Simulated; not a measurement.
Breaking the B1–Cl4 bond in BClH2 (SMILES BCl) (multiplicity 1 held, fragments rigid). Energies count from the point at 1.742 Å.
Geometry at that point (charge 0, multiplicity 1):
```xyz
4

B     -0.01675    -0.39901    -1.11834
H     -1.06560    -0.49000    -1.66306
H      1.01635    -0.68324    -1.62530
Cl     0.00782     0.18637     0.52236
```

Restricted levels (R-, RO-) in cc, def2 and unpolarised 6-31G sets keep to the state of the molecule at rest. Unrestricted levels (U-) break spin symmetry where that is lower. Active spaces are followed from a long bond inwards. Levels need not reach the same state.

Frozen-core correlation.

The values were computed with an electronic-structure code (Gaussian basis) for Hartree–Fock, density functionals and correlated methods.

Energies in kJ/mol.

```json
[
 {"R (Å)": "1.394", "R-PBE/cc-pV(T+d)Z": "254", "R-r2SCAN/cc-pV(T+d)Z": "254", "R-wB97X-V/cc-pV(T+d)Z": "259", "U-wB97X-V/cc-pV(T+d)Z": "259", "FIC-MRCISD+Q on CASSCF(6,4)/cc-pV(T+d)Z": "267"},
 {"R (Å)": "1.568", "R-PBE/cc-pV(T+d)Z": "45", "R-r2SCAN/cc-pV(T+d)Z": "44", "R-wB97X-V/cc-pV(T+d)Z": "46", "U-wB97X-V/cc-pV(T+d)Z": "46", "FIC-MRCISD+Q on CASSCF(6,4)/cc-pV(T+d)Z": "48"},
 {"R (Å)": "1.742", "R-PBE/cc-pV(T+d)Z": "0", "R-r2SCAN/cc-pV(T+d)Z": "0", "R-wB97X-V/cc-pV(T+d)Z": "0", "U-wB97X-V/cc-pV(T+d)Z": "0", "FIC-MRCISD+Q on CASSCF(6,4)/cc-pV(T+d)Z": "0"},
 {"R (Å)": "1.916", "R-PBE/cc-pV(T+d)Z": "26", "R-r2SCAN/cc-pV(T+d)Z": "28", "R-wB97X-V/cc-pV(T+d)Z": "28", "U-wB97X-V/cc-pV(T+d)Z": "28", "FIC-MRCISD+Q on CASSCF(6,4)/cc-pV(T+d)Z": "27"},
 {"R (Å)": "2.091", "R-PBE/cc-pV(T+d)Z": "81", "R-r2SCAN/cc-pV(T+d)Z": "85", "R-wB97X-V/cc-pV(T+d)Z": "87", "U-wB97X-V/cc-pV(T+d)Z": "87", "FIC-MRCISD+Q on CASSCF(6,4)/cc-pV(T+d)Z": "85"},
 {"R (Å)": "2.352", "R-PBE/cc-pV(T+d)Z": "176", "R-r2SCAN/cc-pV(T+d)Z": "184", "R-wB97X-V/cc-pV(T+d)Z": "191", "U-wB97X-V/cc-pV(T+d)Z": "191", "FIC-MRCISD+Q on CASSCF(6,4)/cc-pV(T+d)Z": "185"},
 {"R (Å)": "2.613", "R-PBE/cc-pV(T+d)Z": "265", "R-r2SCAN/cc-pV(T+d)Z": "277", "R-wB97X-V/cc-pV(T+d)Z": "291", "U-wB97X-V/cc-pV(T+d)Z": "291", "FIC-MRCISD+Q on CASSCF(6,4)/cc-pV(T+d)Z": "279"},
 {"R (Å)": "3.049", "R-PBE/cc-pV(T+d)Z": "382", "R-r2SCAN/cc-pV(T+d)Z": "400", "R-wB97X-V/cc-pV(T+d)Z": "427", "U-wB97X-V/cc-pV(T+d)Z": "424", "FIC-MRCISD+Q on CASSCF(6,4)/cc-pV(T+d)Z": "400"},
 {"R (Å)": "3.484", "R-PBE/cc-pV(T+d)Z": "460", "R-r2SCAN/cc-pV(T+d)Z": "483", "R-wB97X-V/cc-pV(T+d)Z": "528", "U-wB97X-V/cc-pV(T+d)Z": "491", "FIC-MRCISD+Q on CASSCF(6,4)/cc-pV(T+d)Z": "472"},
 {"R (Å)": "4.007", "R-PBE/cc-pV(T+d)Z": "517", "R-r2SCAN/cc-pV(T+d)Z": "544", "R-wB97X-V/cc-pV(T+d)Z": "613", "U-wB97X-V/cc-pV(T+d)Z": "525", "FIC-MRCISD+Q on CASSCF(6,4)/cc-pV(T+d)Z": "506"},
 {"R (Å)": "4.704", "R-PBE/cc-pV(T+d)Z": "555", "R-r2SCAN/cc-pV(T+d)Z": "586", "R-wB97X-V/cc-pV(T+d)Z": "686", "U-wB97X-V/cc-pV(T+d)Z": "537", "FIC-MRCISD+Q on CASSCF(6,4)/cc-pV(T+d)Z": "516"},
 {"R (Å)": "5.575", "R-PBE/cc-pV(T+d)Z": "575", "R-r2SCAN/cc-pV(T+d)Z": "607", "R-wB97X-V/cc-pV(T+d)Z": "739", "U-wB97X-V/cc-pV(T+d)Z": "539", "FIC-MRCISD+Q on CASSCF(6,4)/cc-pV(T+d)Z": "518"}
]
```

Doubts at one or more of the structures used: a restricted determinant that unrestricted orbitals would lower (R-PBE/cc-pV(T+d)Z, R-r2SCAN/cc-pV(T+d)Z, R-wB97X-V/cc-pV(T+d)Z); a spin-contaminated determinant (U-wB97X-V/cc-pV(T+d)Z); active orbitals that take no part (FIC-MRCISD+Q on CASSCF(6,4)/cc-pV(T+d)Z).

The program is an electronic-structure code.
